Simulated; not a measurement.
The numbers below are computed, except where a source is named.
Q: Valence configurations of U (all share [Rn]). Code: a radial shooting solver on a logarithmic mesh with Libxc functionals. Model: scalar-relativistic Kohn-Sham, PBE, spin-polarised, spherical densities, point nucleus; open shells are filled with parallel spins first (spin-orbit coupling, left out, can overturn this in heavy ions). Order these by energy: 5f4 7s2; 5f2.5 6d1 7s2 7p0.5; 5f4.5 6d0.5 7s1; 5f3 7s2 7p1; 5f4 6d1 7s1; 5f3.5 6d0.5 7s2; 5f3 6d2 7s1; 5f1 6d1 7s2 7p2; 5f3 6d1 7p2; 5f3 6d1 7s2.

A: From the lowest, in eV above it: 5f4 7s2 0.000; 5f3.5 6d0.5 7s2 0.002; 5f3 6d1 7s2 0.441; 5f3 6d2 7s1 1.223; 5f4 6d1 7s1 1.326; 5f4.5 6d0.5 7s1 1.897; 5f3 7s2 7p1 2.194; 5f2.5 6d1 7s2 7p0.5 2.347; 5f3 6d1 7p2 6.222; 5f1 6d1 7s2 7p2 15.001. NIST lists [Rn] 5f3 6d1 7s2 as the ground configuration; this level of theory puts 5f4 7s2 lower, by 0.441 eV. The energies are those of spherical high-spin densities, not of single terms.

Time and hardware: 10 timed runs behind this took 0.36 to 2.1 s of wall time each (median 0.37 s), on one thread (processor not recorded).
